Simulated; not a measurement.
`C[SiH](C)O[SiH3]` + `[AlH2][Cl]` → `C[SiH](C)[AlH][Cl]` + silanol  (formal exchange of groups at the Si–O bond)

Program: an electronic-structure code. Geometries: PBE0-D4/def2-TZVP. ΔE: electronic, gas phase. CCSD(T)/CBS adds triple-zeta CCSD(T) − MP2 to the extrapolated MP2 energy (def2 sets, frozen cores). This one scheme is used for every species. DFT in def2-TZVPP. B3LYP here is the variant with VWN-RPA as its local correlation; programs differ in this. Each species was taken in one conformer, which may not be the lowest.

(1) Is it downhill or uphill in electronic energy at CCSD(T)/CBS, and by how much? (Best estimate.)

(2) What do these levels give: PBE-D4, r2SCAN-D4, ωB97X-V, B2PLYP, PBE0, B3LYP, HF/def2-TZVPP, MP2/def2-TZVPP, CCSD/def2-TZVPP, HF/def2-QZVPP, HF/CBS(def2), MP2/CBS(def2)? (An estimate is asked.)

Largest T1 diagnostic among the species: 0.011.

Answers

(1) The program gave: Uphill: ΔE = +29.1 kcal/mol.

(2) The program gave: PBE-D4 22.6, r2SCAN-D4 28.2, ωB97X-V 29.0, B2PLYP 30.0, PBE0 24.6, B3LYP 28.9, HF/def2-TZVPP 35.3, MP2/def2-TZVPP 30.4, CCSD/def2-TZVPP 29.9, HF/def2-QZVPP 36.0, HF/CBS(def2) 36.1, MP2/CBS(def2) 30.5 kcal/mol.

In def2-TZVPP, CCSD(T) changes the Hartree–Fock value by −6.4 kcal/mol (the triples alone add −1.0 kcal/mol) and MP2 changes it by −5.0 kcal/mol. From PBE to PBE0 (25 % exact exchange), in def2-TZVPP and without D4, ΔE moves by +2.3 kcal/mol.

Wall times of runs on species here (4 to 15 atoms): PBE-D4/def2-TZVPP single point (4 runs), 0.5 to 6.5 s each on 2 to 4 threads, plus one NVIDIA H100 GPU for one of the runs; PBE0-D4/def2-TZVP relaxation (4 runs), 1.8 to 96 s each on 2 to 4 threads, plus one NVIDIA H100 GPU for one of the runs. They ran on AMD EPYC 7R13 or Arm Neoverse V1 (where recorded). Some hosts and some GPUs were shared, and the program was a development build.
